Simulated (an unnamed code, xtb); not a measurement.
Relative energy of two structures of C2H4NaSi+

Structure X is a singlet given by its coordinates and structure Y is a singlet given by its coordinates. Both are isolated ions in the gas phase, relaxed with B3LYP-D3(BJ)/def2-SVP.

X (Å):

```yaml
atoms:
  - { symbol: C, position_ang: [-0.7505, 0.8457, -2.0189] }
  - { symbol: C, position_ang: [-0.3685, 0.6878, -0.8686] }
  - { symbol: Na, position_ang: [0.1014, -1.7716, -1.5064] }
  - { symbol: Si, position_ang: [0.1797, 0.6092, 0.9139] }
  - { symbol: H, position_ang: [-1.0997, 1.0441, -3.0212] }
  - { symbol: H, position_ang: [-0.9827, 0.8953, 1.7835] }
  - { symbol: H, position_ang: [0.6145, -0.8164, 1.0882] }
  - { symbol: H, position_ang: [1.3324, 1.5182, 1.0990] }
```

Close contacts (Å): C1–C2 1.22, C1–Na3 2.80, C2–Na3 2.58, C2–Si4 1.87, C1–H5 1.08, Si4–H6 1.48, Si4–H7 1.50, Si4–H8 1.48.

Y (Å):

```yaml
atoms:
  - { symbol: C, position_ang: [0.3932, -0.3174, -0.8262] }
  - { symbol: C, position_ang: [0.4023, 0.3782, 0.5242] }
  - { symbol: Na, position_ang: [-3.3799, 2.5314, -1.4091] }
  - { symbol: Si, position_ang: [-0.9837, 0.9445, -0.6125] }
  - { symbol: H, position_ang: [0.1140, -1.3791, -0.8625] }
  - { symbol: H, position_ang: [1.1968, -0.0831, -1.5374] }
  - { symbol: H, position_ang: [1.2123, 1.0887, 0.7378] }
  - { symbol: H, position_ang: [0.1292, -0.2072, 1.4126] }
```

Close contacts (Å): C1–C2 1.52, C1–Si4 1.88, C2–Si4 1.88, Na3–Si4 2.98, C1–H5 1.10, C1–H6 1.10, C2–H7 1.10, C2–H8 1.10.

Q: Which of the two would you expect CCSD(T)/def2-TZVP electronic energies to favour?

A: Structure X; the calculation gives E(Y) − E(X) = +48.3 kJ/mol.

The same difference at several levels:

```
                level               geometry  E(Y) − E(X) (kJ/mol)  departure from the last row (kJ/mol)  job, with rough time for the two
B3LYP-D3(BJ)/def2-SVP  B3LYP-D3(BJ)/def2-SVP                   +30.8                                 −17.4                optimisation, 55 s
         HF/def2-TZVP  B3LYP-D3(BJ)/def2-SVP                   +74.9                                 +26.6           part of the CCSD(T) run
        MP2/def2-TZVP  B3LYP-D3(BJ)/def2-SVP                   +54.2                                  +6.0           part of the CCSD(T) run
    CCSD(T)/def2-TZVP  B3LYP-D3(BJ)/def2-SVP                   +48.3                                                      single point, 77 s
```

None of the levels shown reverses the order. The largest departure from CCSD(T)/def2-TZVP is that of HF/def2-TZVP, 26.6 kJ/mol. Levels run at GFN2-xTB geometries aren't shown.

With harmonic frequencies from B3LYP-D3(BJ)/def2-SVP (ideal gas, rigid rotor, one conformer each, 298.15 K, 1 atm): on the last row, ΔE + ΔZPE = +68.7, ΔH = +67.0, ΔG = +71.0 kJ/mol.

The correlated steps freeze 8 core orbitals; the last core shell of Na is correlated, in a basis made for valence electrons. Codes used: unnamed code; the last row on 2 threads of Intel(R) Xeon(R) Processor @ 2.50GHz (Skylake/Cascade Lake) on a shared host.

Run times: 12 timed runs behind this (inputs of 8 atoms), on 2 threads of Intel Xeon at 2.5 GHz (Skylake/Cascade Lake). The machines were shared, so the times are rough. The unnamed code was a development build.
